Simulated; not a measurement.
Values are calculated unless marked as measured or tabulated.
No44+, 58 electrons, occupied as [Kr] 4d10 4f12. Code: a radial shooting solver on a logarithmic mesh with Libxc functionals. Model: scalar-relativistic Kohn-Sham, BLYP, spin-polarised, spherical densities, point nucleus; open shells are filled with parallel spins first (spin-orbit coupling, left out, can overturn this in heavy ions).

Unscreened Slater integrals over Kohn-Sham orbitals (hartree). They are taken over the spin-up orbitals.

| integral | value |
|---|---|
| F0(4f,4f) | 3.2763 |
| F2(4f,4f) | 1.7386 |
| F4(4f,4f) | 1.1353 |
| F6(4f,4f) | 0.83088 |
| F0(4f,4d) | 3.1330 |
| F2(4f,4d) | 1.5614 |
| F4(4f,4d) | 1.0137 |
| G1(4f,4d) | 1.6227 |
| G3(4f,4d) | 1.1121 |
| G5(4f,4d) | 0.81478 |
| F0(4f,4p) | 3.1623 |
| F2(4f,4p) | 1.5994 |
| G2(4f,4p) | 1.2910 |
| G4(4f,4p) | 0.94115 |
| F0(4d,4d) | 3.0572 |
| F2(4d,4d) | 1.5585 |
| F4(4d,4d) | 1.0581 |
| F0(4d,4p) | 3.0804 |
| F2(4d,4p) | 1.5787 |
| G1(4d,4p) | 1.9791 |
| G3(4d,4p) | 1.2607 |
| F0(4p,4p) | 3.1118 |
| F2(4p,4p) | 1.6192 |

Derived for the open shells (J is the average intra-shell exchange parameter used in DFT+U). 4f: F4/F2 = 0.653, F6/F2 = 0.478, J = (286 F2 + 195 F4 + 250 F6)/6435 = 0.1440 hartree.

The calculation behind this took 0.25 s on one thread (processor not recorded).
